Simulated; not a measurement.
C$_{6}$H$_{13}$ (SMILES [CH2]CCCCC), doublet, at a GFN2-xTB geometry. Base run: the program with R2SCAN/STO-3G.

Input for the program:
Input:
```yaml
crystal:
  periodic: [false, false, false]
  atoms:
    - {symbol: C, position_ang: [-2.98430396, -0.66041146, -0.04973240]}
    - {symbol: C, position_ang: [-1.58600614, -0.51915247, 0.38081968]}
    - {symbol: C, position_ang: [-0.85691671, 0.60359329, -0.40073596]}
    - {symbol: C, position_ang: [0.57074552, 0.84124676, 0.08712427]}
    - {symbol: C, position_ang: [1.52002337, -0.31817981, -0.20726247]}
    - {symbol: C, position_ang: [2.95401446, 0.02034191, 0.18271071]}
    - {symbol: H, position_ang: [-3.22259204, -1.20158113, -0.94514443]}
    - {symbol: H, position_ang: [-3.76064498, -0.08153014, 0.41167488]}
    - {symbol: H, position_ang: [-1.53785710, -0.27248627, 1.44434508]}
    - {symbol: H, position_ang: [-1.04629639, -1.45351122, 0.20928618]}
    - {symbol: H, position_ang: [-0.84553535, 0.34537543, -1.46144559]}
    - {symbol: H, position_ang: [-1.43041506, 1.52616864, -0.28778204]}
    - {symbol: H, position_ang: [0.55920612, 1.03502542, 1.16245642]}
    - {symbol: H, position_ang: [0.95525016, 1.73927111, -0.40434564]}
    - {symbol: H, position_ang: [1.48038554, -0.55392746, -1.27334677]}
    - {symbol: H, position_ang: [1.20274833, -1.20545720, 0.34319572]}
    - {symbol: H, position_ang: [3.61586505, -0.81709521, -0.02581457]}
    - {symbol: H, position_ang: [3.01601134, 0.25037650, 1.24428674]}
    - {symbol: H, position_ang: [3.30853527, 0.88474228, -0.37490878]}
basis:
  gaussian:
    orbitals: STO-3G
hamiltonian:
  xc: r2scan
magnetization: {spin_polarized: true, initial_magnetization: 1}
```

Each row names what was changed in the base input (with any setting that the change needs).

```
change                                                           ΔE vs base (kcal/mol)  <S^2>
---------------------------------------------------------------  ---------------------  -----
base                                                                             0.000  0.756
charge = -1; multiplicity = 1                                                    129.9  0.000
charge = 1; multiplicity = 3                                                     220.1  2.007
charge = 0; multiplicity = 4                                                     344.9  3.759
charge = 1; multiplicity = 3; reference = restricted open-shell                  221.4  2.000
charge = 2; multiplicity = 2                                                     491.4  0.752
charge = 0; multiplicity = 6                                                     691.5  8.761
charge = 1; multiplicity = 1                                                     160.1  0.000
reference = restricted open-shell                                                 1.22  0.750
charge = 0; multiplicity = 4; reference = restricted open-shell                  346.8  3.750
```

All states are at the same geometry, so the differences are vertical. Another spin state of an ion may lie lower. Anions depend strongly on diffuse functions, and one that lies above the neutral species isn't bound at this level. A row whose <S^2> is well above S(S+1) is a mixture of spin states.
